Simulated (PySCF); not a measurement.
## Computed spin Hamiltonian

C4H11SSi (doublet state).
Z-matrix (Å and degrees, GFN2-xTB geometry), rows numbered from 1:
```
C 
Si  1  1.8991
C   2  1.9498  1  106.68
C   3  1.4570  2  111.86  1   163.88
C   4  1.4291  3  122.48  2    81.48
S   5  1.9566  4  111.62  3   -84.88
H   1  1.0863  2  111.93  3   -55.98
H   1  1.0862  2  111.62  3    64.67
H   1  1.0852  2  110.46  3  -175.76
H   2  1.4669  1  110.39  3   117.10
H   2  1.4614  1  110.47  3  -118.78
H   3  1.0902  2  107.05  1   -74.32
H   3  1.0895  2  107.33  1    42.40
H   4  1.0800  3  117.70  2   -82.34
H   5  1.0859  4  114.90  3   159.54
H   5  1.0863  4  114.33  3    28.59
H   6  1.3288  5   94.57  4   -61.12
```

The hyperfine couplings belong to this conformer and change with its torsions.

Identity: `C[SiH2]C[CH]CS` [radical].

Computed, not measured: UKS B3LYP, pcH-1 on C H S Si, non-relativistic, mean-field spin-orbit, GIAO in PySCF 2.14.0. One conformer (not necessarily the lowest) at the GFN2-xTB geometry, without solvent, vibrations or thermal averaging. The geometry wasn't refined by DFT: couplings that depend on bond lengths, twists or pyramidal angles can differ widely from those at the functional's own minimum. Stability of the SCF solution: not tested.

```json
{
  "g1, g2, g3": "2.00066, 2.00191, 2.00453",
  "g_iso": "2.00237",
  "Form of g": "rhombic: the two nearest values differ by 32 % of g3 − g1",
  "⟨S²⟩": "0.7561 (exact 0.7500)",
  "α and β electrons": "33, 32",
  "HOMO–LUMO gap, α and β orbitals": "5.30, 4.42 eV",
  "Total energy": "-846.72252 Eh",
  "Basis functions": "280"
}
```

Hyperfine couplings atom by atom, in 10⁻⁴ cm⁻¹; T1 to T3 are the principal values of the dipolar part (1 × 10⁻⁴ cm⁻¹ = 2.998 MHz):

```tsv
atom	isotope	a_iso	of which spin–orbit	T1	T2	T3	Mulliken spin population
C1	13C	2.2	0.0	-0.4	-0.4	0.9	0.01
Si2	29Si	-36.7	0.0	-7.4	3.6	3.8	0.07
C3	13C	-8.9	0.0	-1.3	-0.2	1.6	-0.05
C4	13C	27.3	0.0	-23.2	-22.9	46.1	0.85
C5	13C	-4.3	0.0	-2.4	0.4	1.9	-0.09
S6	33S	8.8	0.0	-7.3	-6.9	14.2	0.20
H7	1H	-0.1	0.0	-0.5	-0.2	0.6	0.00
H8	1H	-0.2	0.0	-0.4	-0.2	0.6	0.00
H9	1H	2.0	0.0	-0.4	-0.1	0.5	0.00
H10	1H	-1.0	0.0	-0.9	-0.5	1.4	0.00
H11	1H	1.2	0.0	-0.8	-0.3	1.1	0.00
H12	1H	13.0	0.0	-1.3	-1.2	2.5	0.02
H13	1H	12.9	0.0	-1.3	-1.3	2.6	0.01
H14	1H	-16.8	0.0	-10.8	-0.3	11.1	-0.04
H15	1H	9.9	0.0	-1.8	-0.8	2.6	0.01
H16	1H	6.7	0.0	-1.6	-0.9	2.5	0.01
H17	1H	-1.9	0.0	-2.3	0.0	2.3	0.00
```

The Mulliken spin populations are largest on C4 (+0.85), S6 (+0.20), C5 (-0.09) and Si2 (+0.07). The positive populations add up to 1.18 and the negative ones to -0.18, together 2S = 1. The angles at C4 add up to 358.1°, so it is nearly planar; its axial dipolar tensor and the negative coupling of its proton fit spin in a p orbital normal to that plane.

Axes: g2 points within 7° of the C5–S6 bond.

Under fast tumbling the dipolar parts average out, and these isotropic splittings remain: 1 × 1H (H14, I = 1/2, 2 lines) with 1.79 mT, 2 × 1H (H12/H13, I = 1/2, 3 lines) with 1.39 mT, 2 × 1H (H15/H16, I = 1/2, 3 lines) with 0.89 mT, 1 × 1H (H17, I = 1/2, 2 lines) with 0.21 mT and 3 × 1H (H7/H8/H9, I = 1/2, 4 lines) with 0.06 mT.

Means are taken over nuclei equivalent by connectivity, which assumes that they swap fast. The three 1H nuclei of mean +1.7 MHz run from -0.7 to 6.1 MHz in the frozen geometry. The 1H value of +24.9 MHz is a mean of couplings from 20.2 to 29.6 MHz in this one geometry, not an average over conformers.

The 33S coupling of S6 (26.3 MHz) shows only in satellite lines or after enrichment, since that isotope makes up about 0.76 % of natural sulfur.

The 29Si coupling of Si2 (-110.1 MHz) shows only in satellite lines or after enrichment, since that isotope makes up about 4.7 % of natural silicon.

The spin density at the nucleus, in bohr⁻³, is negative for C3 (-0.0237), C5 (-0.0114) and H14 (-0.0112), for instance. A restricted open-shell determinant has no negative spin density anywhere; here it arises because α and β orbitals differ (spin polarisation).

Hardware: an Arm Neoverse V1 with one thread, shared host. Cost: 83 s of wall time (grids of density and orbitals included), 1.1 GiB resident at most.
